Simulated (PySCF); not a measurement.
C₄H₁₇N₃Si₃.
SMILES with atom numbers: `[CH3:1][CH:2]([CH3:3])[Si@@H:4]1[NH:5][SiH2:6][NH:7][Si@H:8]([CH3:9])[NH:10]1` (hydrogens: H11, H12, H13 on C1; H14 on C2; H15, H16, H17 on C3; H18 on Si4; H19 on N5; H20, H21 on Si6; H22 on N7; H23 on Si8; H24, H25, H26 on C9; H27 on N10)

Method: PBE0-D3(BJ)/def2-SVP geometry optimisation, gas phase (PySCF); density fitting, grid level 1; the optimiser is geomeTRIC in internal coordinates, started from a GFN2-xTB structure with every atom displaced at random (about 0.01 Å).

Step 0: E = -32499.3981 eV
```
atom  x, y, z in Å  |  force x, y, z in eV/Å
C1      2.4416    1.9238    0.0431   -1.793   0.993  -1.132
C2      2.0867    0.6159   -0.6334    0.526   0.067   0.425
C3      3.3213   -0.2542   -0.6847    0.625   0.600   0.507
Si4     0.7157   -0.2761    0.2719   -0.952   0.114  -0.542
N5      0.2359   -1.7087   -0.6053    0.028   0.632   0.394
Si6    -1.2682   -2.5399   -0.5162    0.157   0.153  -0.191
N7     -2.4622   -1.3912   -0.0885   -0.412   0.246  -0.030
Si8    -2.2728    0.1204    0.7387   -1.189   0.391  -0.465
C9     -3.6069    1.3515    0.1814    0.635  -1.033  -0.530
N10    -0.7228    0.7163    0.3651    0.843  -1.060  -0.255
H11     1.5574    2.6179    0.0224    0.572  -0.237  -0.035
H12     3.2601    2.4434   -0.4558    0.350   0.120  -0.137
H13     2.6694    1.8019    1.0696    0.586  -0.267   1.552
H14     1.7772    0.8326   -1.6565   -0.378  -0.032  -0.376
H15     3.6785   -0.4884    0.3322    0.021  -0.042   0.005
H16     4.1512    0.2672   -1.1948   -0.046  -0.112  -0.038
H17     3.1439   -1.1814   -1.1859   -0.070  -1.055  -0.621
H18     1.0995   -0.6276    1.6530    0.447  -0.075   0.372
H19     0.9800   -2.2080   -1.0492    0.572  -0.419  -0.312
H20    -1.2254   -3.6142    0.4956    0.010  -0.547   0.131
H21    -1.5853   -3.0752   -1.8573   -0.072  -0.412  -0.244
H22    -3.4106   -1.7246   -0.2234   -0.133   0.062   0.107
H23    -2.3846   -0.0935    2.1797   -0.204  -0.074   0.787
H24    -3.5100    2.2959    0.6762    0.122   0.974   0.597
H25    -3.5233    1.5297   -0.8999    0.069  -0.027  -0.099
H26    -4.6104    0.9808    0.3685   -0.478  -0.230   0.177
H27    -0.6066    1.6969    0.3209    0.165   1.268  -0.044
```

**Question.** Estimate the geometry and energy of step 1. (The exact step hangs on the optimiser's Hessian estimate; all steps are aligned on step 0, rigid shifts and turns removed.)

**Answer.** E = -32499.7019 eV, largest force 0.383 eV/Å
```
atom  x, y, z in Å  |  force x, y, z in eV/Å
C1      2.4207    1.9620    0.0738    0.118  -0.036   0.362
C2      2.1099    0.6362   -0.6145   -0.154   0.054  -0.253
C3      3.3544   -0.2417   -0.7248   -0.085  -0.205  -0.049
Si4     0.7100   -0.2706    0.2681    0.057  -0.142   0.091
N5      0.2410   -1.7264   -0.5720    0.077   0.005  -0.111
Si6    -1.2871   -2.5470   -0.5426   -0.019  -0.169  -0.040
N7     -2.4924   -1.3992   -0.0428   -0.039  -0.079   0.102
Si8    -2.3404    0.1423    0.7611    0.057  -0.028  -0.129
C9     -3.6009    1.3669    0.1124   -0.041   0.164   0.090
N10    -0.7346    0.6937    0.3795    0.093   0.210   0.088
H11     1.5715    2.6591    0.0360   -0.067   0.063  -0.014
H12     3.2777    2.4702   -0.4002   -0.013  -0.008   0.004
H13     2.6774    1.8173    1.1467   -0.034   0.025  -0.291
H14     1.7386    0.8529   -1.6350    0.030  -0.024   0.023
H15     3.7381   -0.5193    0.2699    0.020  -0.003   0.041
H16     4.1655    0.2818   -1.2545    0.039   0.029  -0.022
H17     3.1639   -1.1827   -1.2770    0.012   0.157   0.071
H18     1.2777   -0.6154    1.6228   -0.087   0.035   0.002
H19     1.0037   -2.2556   -0.9919   -0.070   0.027   0.106
H20    -1.2535   -3.7606    0.3544   -0.020   0.137   0.053
H21    -1.6250   -3.1354   -1.8840    0.050   0.156  -0.031
H22    -3.4290   -1.7953    0.0000   -0.005  -0.019   0.030
H23    -2.5504   -0.0165    2.2484   -0.015   0.036  -0.147
H24    -3.5047    2.3481    0.6177    0.003  -0.164  -0.064
H25    -3.4682    1.5227   -0.9705    0.015  -0.034   0.039
H26    -4.6345    1.0196    0.2852    0.080  -0.010   0.003
H27    -0.6002    1.7040    0.4014   -0.003  -0.179   0.043
```

The energy changes by -0.3038 eV. The first-order estimate −F·Δx gives -0.6928 eV and the mean of the old and new forces, exact on a quadratic surface, -0.2986 eV. The step makes an angle of 75° with the force vector and moves no atom by more than 0.235 Å.

What follows is the cost of the whole optimisation. On one thread of an Intel Xeon at 2.50 GHz, no GPU, shared host, this took 58 min wall, 51 min CPU and 1.1 GiB of memory at its peak.
